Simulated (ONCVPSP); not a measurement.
## What the settings do to the ONCV potential of plutonium (Pu)

Base potential:

ONCVPSP 4.0.1 input, shortened (lines: element, Z, core and valence counts, functional; n l f; lmax; l rc ep ncon nbas qcut; lloc lpopt rc5 dvloc0; l nproj debl; icmod fcfact rcfact), PBE, scalar-relativistic:

```
  Pu 94.00   13    4        4      upf
    1    0    2.00
    2    0    2.00
    2    1    6.00
    3    0    2.00
    3    1    6.00
    3    2   10.00
    4    0    2.00
    4    1    6.00
    4    2   10.00
    4    3   14.00
    5    0    2.00
    5    1    6.00
    5    2   10.00
    5    3    6.00
    6    0    2.00
    6    1    6.00
    7    0    2.00
    3
    0    2.45    0.00    3    7    4.50
    1    2.85    0.00    4    8    3.80
    2    3.00    0.33    4    8    3.70
    3    1.50    0.00    3    8    9.90
    4    5    1.10    0.00
    0    2    3.70
    1    3    2.90
    2    2    2.50
    3    3    2.00
    3    5.00    1.75
```

In the d channel the program set the typed energies aside and used 0.050, 2.550 Ha.

All-electron outer shells of the reference configuration (PBE, scalar-relativistic, ld1.x):

| shell | level (eV) | outermost node (bohr) | outermost maximum (bohr) |
| --- | --- | --- | --- |
| 6s | -49.01 | 0.75 | 1.29 |
| 6p | -22.38 | 0.85 | 1.56 |
| 7s | -3.85 | 1.69 | 3.47 |
| 5f | -1.97 | 0.42 | 0.99 |

Cutoffs, loose and tight: the cutoffs (Ha) at which the residual kinetic energy of the hardest occupied pseudo-wave falls to 1 and 0.1 mHa per electron. They do not see the model core or the augmentation charge, which bear on the density cutoff. Test errors are all-electron minus pseudo excitation energies from the reference, over the configurations 5f6 6s2 6p6 7s1; 5f6 6s2 6p6 7s0; 5f5 6s2 6p6 7s0; 5f6 6s2 6p6 6d1 7s1. A dash means not determined; rows that change the core or the reference have their own tests. The largest error is taken over the tests solved by every variant that gives reliable tests at all: 5f6 6s2 6p6 6d1 7s1; 5f6 6s2 6p6 7s0; 5f6 6s2 6p6 7s1.

A true bound ghost makes a file unfit for plane-wave use even where its test errors are small: the radial tests pick states by their node count and pass the ghost by.

```tsv
change	outcome	cutoff, loose	cutoff, tight	bound ghosts	GHOST(+) flags above zero	largest test error (meV)
base	generated, projector energies reset by the program	41 Ha	47 Ha	s	p, d	-49
s: qcut 2.9; p: qcut 2.5; d: qcut 2.4; f: qcut 6.4	generated, projector energies reset by the program	–	–	s, d	p, f	+216
s: qcut 3.3; p: qcut 2.8; d: qcut 2.7; f: qcut 7.3	generated, projector energies reset by the program	–	–	s	p, d	+109
s: qcut 4; p: qcut 3.4; d: qcut 3.3; f: qcut 8.7	generated, projector energies reset by the program	37 Ha	122 Ha	s	p, d	-48
f: qcut 9.8	generated, projector energies reset by the program	41 Ha	46 Ha	s	p, d	-49
s: qcut 5; p: qcut 4.3; d: qcut 4.2; f: qcut 11.1	generated, projector energies reset by the program	47 Ha	53 Ha	s	p, d	-49
s: qcut 5.6; p: qcut 4.7; d: qcut 4.6; f: qcut 12.3	generated, projector energies reset by the program	52 Ha	59 Ha	s	p, d	-47
s: qcut 6.1; p: qcut 5.1; d: qcut 5; f: qcut 13.4	generated, projector energies reset by the program	56 Ha	64 Ha	s	p, d	-48
s: qcut 6.5; p: qcut 5.5; d: qcut 5.3; f: qcut 14.3	generated, projector energies reset by the program	54 Ha	62 Ha	s	p, d	-49
```

Timing: 9 timed runs behind this took 7.7 to 8.4 s of wall time each (median 7.8 s), on one thread (processor not recorded).
